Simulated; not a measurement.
Hs9+, configuration [Rn] 5f13. Calculated with a radial shooting solver on a logarithmic mesh with Libxc functionals: Dirac Kohn-Sham, exchange-only B88, spin-unpolarised, spherical densities, finite nucleus; open shells are shared between the two j in proportion to 2j + 1; Fermi nuclear charge, rms radius 5.97 fm (estimated from 0.836 A^(1/3) + 0.57 fm).

Radial electron density D(r) = 4 pi r^2 rho(r):

r (bohr),D(r) (e/bohr)
0.0004661,24.49
0.0005383,29.14
0.0006217,34.53
0.0007179,40.73
0.0008291,47.82
0.0009576,55.87
0.001106,64.94
0.001267,74.46
0.001463,85.52
0.00169,97.53
0.001952,110.3
0.002254,123.7
0.002603,137.2
0.003006,150.4
0.003472,162.7
0.004009,173.4
0.00463,181.8
0.005348,187.2
0.006176,189.1
0.007075,187.5
0.008171,182.6
0.009437,175.4
0.0109,167.7
0.01259,161.7
0.01454,159.8
0.01679,163.9
0.01939,174.2
0.02239,189.1
0.02586,204.5
0.02986,215.1
0.03449,216.5
0.03983,207.7
0.04563,193.8
0.0527,181.5
0.06086,179.9
0.07029,191.9
0.08118,209.8
0.09375,219.2
0.1083,209.0
0.125,182.3
0.1444,156.6
0.1668,149.0
0.1926,159.6
0.2224,169.1
0.2569,157.7
0.2943,127.2
0.3399,91.60
0.3925,70.43
0.4533,65.83
0.5236,66.42
0.6046,62.00
0.6983,51.69
0.8064,39.81
0.9314,29.43
1.076,20.82
1.242,13.49
1.435,7.588
1.644,3.709
1.898,1.394
2.192,0.4018
2.532,0.08519
2.924,0.01265
3.377,0.001243

D(r) has 5 maxima, at r = 0.00618, 0.0326, 0.0938, 0.224, 0.511 bohr, and minima at 0.0142, 0.0575, 0.163, 0.450 bohr, inside which lie 2.20, 10.62, 30.33, 63.82 electrons.

The run behind this needed 0.23 s of wall time on one thread (processor not recorded).
